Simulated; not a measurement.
All-electron atom: neutral radon in [Rn].

All-electron calculation, Dirac Kohn-Sham, PBE, spin-unpolarised, spherical densities, finite nucleus; Fermi nuclear charge, rms radius 5.6915 fm. Program: a radial shooting solver on a logarithmic mesh with Libxc functionals.

Energy parts (Ry):
part                        energy
total                  -47223.9789
kinetic                 55939.9082
electron-nucleus      -120305.3390
Hartree                 17989.9818
exchange-correlation     -848.5299

Orbitals (lengths in bohr, moments of r in powers of bohr; r(max) is where P^2 peaks; r(90%) holds 90 % of the orbital's charge):
orbital	occ.	eigenvalue (Ry)	r(max)	<1/r>	<r^4>	r(90%)	small-component weight
1s1/2	2	-7228.963	0.009126	109.2	2.787e-07	0.0277	1.09e-01
2s1/2	2	-1315.184	0.05366	27.24	0.00003909	0.0985	2.53e-02
2p1/2	2	-1266.086	0.03889	27.20	0.00002275	0.0857	2.55e-02
2p3/2	4	-1063.933	0.04708	21.08	0.00003891	0.0982	2.21e-02
3s1/2	2	-322.4882	0.1511	9.968	0.001400	0.240	8.60e-03
3p1/2	2	-300.0489	0.1403	9.882	0.001201	0.231	8.56e-03
3p3/2	4	-254.3284	0.1568	8.274	0.001780	0.255	7.57e-03
3d3/2	4	-217.6407	0.1212	8.175	0.001149	0.229	7.46e-03
3d5/2	6	-208.0674	0.1257	7.830	0.001290	0.236	7.20e-03
4s1/2	2	-76.85386	0.3381	4.253	0.02968	0.511	3.03e-03
4p1/2	2	-66.93177	0.3347	4.144	0.03081	0.517	2.93e-03
4p3/2	4	-55.44026	0.3674	3.590	0.04452	0.566	2.55e-03
4d3/2	4	-39.31988	0.3569	3.400	0.04927	0.583	2.34e-03
4d5/2	6	-37.17865	0.3666	3.279	0.05479	0.599	2.25e-03
4f5/2	6	-16.13855	0.3187	2.975	0.07014	0.635	1.90e-03
4f7/2	8	-15.62109	0.3230	2.929	0.07409	0.644	1.86e-03
5s1/2	2	-14.73611	0.7211	1.820	0.6246	1.09	8.82e-04
5p1/2	2	-11.13775	0.7492	1.704	0.7970	1.16	7.93e-04
5p3/2	4	-8.73699	0.8229	1.501	1.187	1.28	6.69e-04
5d3/2	4	-3.57086	0.9207	1.248	2.618	1.56	4.81e-04
5d5/2	6	-3.24625	0.9476	1.203	3.003	1.62	4.54e-04
6s1/2	2	-1.59334	1.651	0.6984	23.35	2.70	1.67e-04
6p1/2	2	-0.76010	1.885	0.5791	53.00	3.31	1.15e-04
6p3/2	4	-0.49910	2.146	0.4924	101.0	3.89	8.39e-05

The highest occupied level is 6p3/2 at -6.791 eV. For comparison, the ionisation energy in NIST's Atomic Spectra Database is 10.749 eV (measured). In exact Kohn-Sham theory the highest level is minus the ionisation energy, but local and semilocal functionals leave it too shallow, through self-interaction and a potential that decays too fast; potentials with the right tail come closer. The electron density at the nucleus is 3.76e+06 e/bohr^3. The density falls to 0.001 e/bohr^3 at r = 4.58 bohr.

The calculation behind this took 0.23 s of wall time on one thread (processor not recorded).
